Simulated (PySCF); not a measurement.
## Ionisation energy of At(57+) by level of theory

At(57+) [Ar] 3d10 → At(58+) [Ar] 3d9 [3d3/2^4 3d5/2^5, M_J = 5/2], as a difference of total energies. All numbers are calculated (PySCF 2.14, the two-component X2C-1e Hamiltonian, in an uncontracted even-tempered set (15 s from 17 bohr⁻², ratio 2.8; 13 p from 22 bohr⁻², ratio 2.8; 8 d from 22 bohr⁻², ratio 2.8; 3 f from 82 bohr⁻², ratio 3)). Correlated levels: [Ne] frozen; the 72 highest virtual spinors dropped. "Screened" scales the spin-orbit matrix elements by Boettger's factors to mimic the two-electron term; Breit and QED terms are absent.

```tsv
method	ionisation energy (eV)
GHF (spin-free)	6031.9
GMP2 (spin-free)	6033.2
GHF (screened spin-orbit)	5978.2
GMP2 (screened spin-orbit)	5979.6
```

Breit and QED terms and the two-electron picture change are absent.

The spin-free rows lack the spin-orbit shift.

For comparison: 5976 ± 6 eV (theoretical estimate listed by NIST; NIST Atomic Spectra Database, ionization energies).
